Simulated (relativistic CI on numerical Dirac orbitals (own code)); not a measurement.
Line list: Electric-dipole lines, Rn¹⁸⁺

Calculated at this level of theory: Dirac-Coulomb-Breit CI, separate exchange-only KLI orbitals for each configuration, model QED, unscaled Slater integrals (own radial code, finite nucleus).

Configuration list (outside the closed core [Kr] 4d10): 4f¹⁴5s²5p⁶, 4f¹⁴5s²5p⁵5d, 4f¹⁴5s5p⁶5d, 4f¹⁴5s²5p⁵5f, 4f¹⁴5s5p⁶5f, 4f¹⁴5s²5p⁵5g, 4f¹⁴5s²5p⁵6s, 4f¹⁴5s5p⁶5g, 4f¹⁴5s²5p⁵6p, 4f¹³5s²5p⁶5d, 4f¹⁴5p⁶5d², 4f¹⁴5p⁵5d³, 4f¹⁴5p⁵5d²5f, 4f¹⁴5p⁵5d²5g, 4f¹⁴5p⁵5d²6s. Double excitations out of closed p, d and f shells are left out; levels of such configurations are missing from the list, as are those of other unlisted configurations, and high levels can miss mixing partners. These lack a partner that the ground configuration has and come out too high: 4f¹⁴5s²5p⁵6p, 4f¹³5s²5p⁶5d.

```tsv
λ vac (nm)	Lower	Upper	A (s⁻¹)	log gf	S velocity/length
9.4694	4f¹⁴5s²5p⁶ ¹S0 [1]	4f¹⁴5s²5p⁵5d ¹P°1 [13]	1.27e+12	0.71	0.68
10.938	4f¹⁴5s²5p⁵5d ³P°0 [2]	4f¹⁴5s²5p⁵5f ³D1 [24]	3.62e+11	0.29	0.76
11.145	4f¹⁴5s²5p⁵5d ³P°1 [3]	4f¹⁴5s²5p⁵5f ³D1 [24]	4.17e+11	0.37	0.77
11.564	4f¹⁴5s²5p⁵5d ³F°2 [10]	4f¹⁴5s²5p⁵5f ³G3 [51]	4.18e+11	0.77	0.94
11.585	4f¹⁴5s²5p⁵5d ³D°2 [5]	4f¹⁴5s²5p⁵5f ¹F3 [22]	2.75e+11	0.59	0.93
11.687	4f¹⁴5s²5p⁵5d ³F°3 [4]	4f¹⁴5s²5p⁵5f ³G4 [19]	4.01e+11	0.87	0.98
11.740	4f¹⁴5s²5p⁵5d ¹D°2 [7]	4f¹⁴5s5p⁶5d ³D3 [26]	3.27e+11	0.68	0.79
12.067	4f¹⁴5s²5p⁵5d ³D°3 [8]	4f¹⁴5s5p⁶5d ³D3 [26]	1.94e+11	0.47	0.81
12.114	4f¹⁴5s²5p⁵5d ³P°2 [11]	4f¹⁴5s²5p⁵5f ³D3 [55]	4.46e+11	0.84	0.83
12.206	4f¹⁴5s²5p⁵5d ³F°4 [6]	4f¹⁴5s²5p⁵5f ³G5 [20]	3.93e+11	0.99	0.98
12.278	4f¹⁴5s²5p⁵5d ³F°3 [12]	4f¹⁴5s²5p⁵5f ³G4 [53]	3.93e+11	0.90	0.95
12.341	4f¹⁴5s²5p⁵5d ³D°3 [8]	4f¹⁴5s²5p⁵5f ³F4 [23]	3.57e+11	0.87	0.93
12.602	4f¹⁴5s²5p⁵5f ³D1 [24]	4f¹⁴5s5p⁶5f ³F°2 [74]	5.04e+11	0.78	0.88
12.608	4f¹⁴5s²5p⁶ ¹S0 [1]	4f¹⁴5s²5p⁵5d ³D°1 [9]	3.48e+11	0.40	0.61
12.948	4f¹⁴5s²5p⁵5d ³D°1 [9]	4f¹⁴5s²5p⁵5f ¹D2 [28]	2.61e+11	0.52	0.96
12.971	4f¹⁴5s5p⁶5d ³D3 [26]	4f¹⁴5s5p⁶5f ³F°4 [73]	3.30e+11	0.87	0.88
15.561	4f¹⁴5s²5p⁵5f ³G4 [19]	4f¹⁴5s²5p⁵5g ³H°5 [68]	2.56e+11	1.01	1.06
15.584	4f¹⁴5s²5p⁵5f ¹F3 [22]	4f¹⁴5s²5p⁵5g ¹G°4 [69]	2.41e+11	0.90	1.02
15.703	4f¹⁴5s²5p⁵5f ³G5 [20]	4f¹⁴5s²5p⁵5g ³H°6 [66]	2.62e+11	1.10	1.05
15.866	4f¹⁴5s²5p⁵5f ³F4 [23]	4f¹⁴5s²5p⁵5g ³G°5 [70]	2.44e+11	1.01	1.02
```

Terms are leading LS components. Brackets give the number of a level in order of energy, since labels repeat. The list gives strong lines, with weight on those to low levels, among the lowest 164 of 1282 levels, so that lines to higher ones, which can be the strongest, are missing. Levels whose partners in the same complex of configurations lie outside the list can be far off, and so can their lines. Rates are taken at the computed energies, electric ones in the length gauge. A velocity-to-length ratio far from 1 marks an uncertain rate.

At this charge energies of transitions that change n are usually good to better than 1 %, and those within a shell (Δn = 0) to a few per cent.

LS names give the leading component of a level, which can be under half, so a name can repeat, a term be missing and a line seem to break the LS rules.

The run behind this needed 3.2 s on one thread of AMD EPYC 7R43 (Zen 3). The host was shared, so the time is rough.
